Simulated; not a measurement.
Species: Fr4+. Configuration: [Hg] 6p3. All-electron calculation, non-relativistic Kohn-Sham, LDA (Slater exchange, Perdew-Wang correlation), spin-polarised, spherical densities, point nucleus; open shells are filled with parallel spins first (spin-orbit coupling, left out, can overturn this in heavy ions); relativity is left out, which matters for an element this heavy. Program: a radial shooting solver on a logarithmic mesh with Libxc functionals.

Unscreened Slater integrals over Kohn-Sham orbitals (cm^-1). They are taken over the spin-up orbitals.

integral    value
F0(6p,6p)   95796
F2(6p,6p)   53115
F0(6p,6s)  100340
G1(6p,6s)   69195
F0(6p,5d)  116270
F2(6p,5d)   38510
G1(6p,5d)   11299
G3(6p,5d)   10984
F0(6p,5p)  118470
F2(6p,5p)   33777
G0(6p,5p)  5993.6
G2(6p,5p)  8283.5
F0(6s,6s)  105900
F0(6s,5d)  126470
G2(6s,5d)   16212
F0(6s,5p)  129220
G1(6s,5p)  9678.9
F0(5d,5d)  193940
F2(5d,5d)  102850
F4(5d,5d)   69731
F0(5d,5p)  206730
F2(5d,5p)  108970
G1(5d,5p)  137680
G3(5d,5p)   86630
F0(5p,5p)  222900
F2(5p,5p)  120570

Derived for the open shells (J is the average intra-shell exchange parameter used in DFT+U). 6p: J = F2/5 = 10620 cm^-1.

Run time: the run behind this took 0.47 s on one thread (processor not recorded).
